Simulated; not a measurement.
The numbers below are computed, except where a source is named.
Question: The table gives one normalised radial function P(r) = r R(r) (large component) of Bh2+ in [Rn] 5f14 6d4 7s1 (r in bohr). Level of theory: Dirac Kohn-Sham, exchange-only PBE, spin-unpolarised, spherical densities, point nucleus; open shells are shared between the two j in proportion to 2j + 1 (a radial shooting solver on a logarithmic mesh with Libxc functionals).

r	P
0.002002	0.0027
0.003235	0.0062
0.005228	0.0134
0.008516	0.0272
0.01376	0.0481
0.02224	0.0670
0.03623	0.0525
0.05856	-0.0264
0.09463	-0.0921
0.1529	0.0265
0.2491	0.1134
0.4026	-0.1374
0.6507	-0.0411
1.06	0.2947
1.713	-0.0303
2.768	-0.5509
4.474	-0.4844
7.288	-0.1079
11.78	-0.0041

Which n and l does it have? It may be an empty orbital.

Answer: n = 7, l = 1: the number of nodes gives n - l - 1 = 5, the rise at small r points to l (this Dirac orbital starts as r^gamma with gamma = sqrt((l + 1)^2 - (Z/c)^2) = 1.84; the j = 3/2 orbital of l + 1 starts with the same power, but with a smaller coefficient, and then steepens), and the extent must fit the shell. The curve is that of 7p3/2; the two j differ most near the nucleus, where j = l - 1/2 has the larger amplitude, and in heavy atoms j = l - 1/2 is also the more compact. 7p3/2 (empty): eigenvalue -12.490 eV, 5 radial nodes at r = 0.0515, 0.143, 0.319, 0.683, 1.67 bohr, <r> = 3.73 bohr, 90 % of the charge inside 5.34 bohr.

Timing: the calculation behind this needed 0.24 s on one thread (processor not recorded).
